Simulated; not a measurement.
The same group exchange along the group O, S, Se.

Program: an electronic-structure code. Geometries: PBE0-D4/def2-TZVP. ΔE: electronic, gas phase. CBS: MP2 limit from def2 TZ/QZ plus the TZ coupled-cluster correction, frozen cores. This one scheme is used for every species. Functionals use def2-TZVPP. For Se outer-core shells are correlated without core-valence functions, which leaves a few kJ/mol of doubt a bond. Scalar relativity is left out up to krypton. One conformer a species, not always the lowest.

```json
{"reaction": "`OB(F)F` + propene → `C=CCB(F)F` + H₂O", "PBE-D4 (kJ/mol)": "118", "ωB97X-V (kJ/mol)": "122", "CCSD(T)/def2-SVP (kJ/mol)": "143", "CCSD(T)/CBS(def2) (kJ/mol)": "119"}
{"reaction": "`FB(F)S` + propene → `C=CCB(F)F` + H₂S", "PBE-D4 (kJ/mol)": "58", "ωB97X-V (kJ/mol)": "52", "CCSD(T)/def2-SVP (kJ/mol)": "55", "CCSD(T)/CBS(def2) (kJ/mol)": "51"}
{"reaction": "`FB(F)[SeH]` + propene → `C=CCB(F)F` + H₂Se", "PBE-D4 (kJ/mol)": "50", "ωB97X-V (kJ/mol)": "43", "CCSD(T)/def2-SVP (kJ/mol)": "40", "CCSD(T)/CBS(def2) (kJ/mol)": "46"}
```

Largest T1 diagnostic: 0.013, for `FB(F)S`.

Wall-clock times of runs on species here (3 to 11 atoms): CCSD(T)/def2-SVP single point (8 runs), 0.15 to 3.1 s each; PBE0-D4/def2-TZVP vibrational analysis (8 runs), 0.8 to 80 s each. They ran on 2 to 4 threads of various AMD EPYC and Intel Xeon processors (where recorded). Some hosts were shared, so the times are rough. The program was a development build.
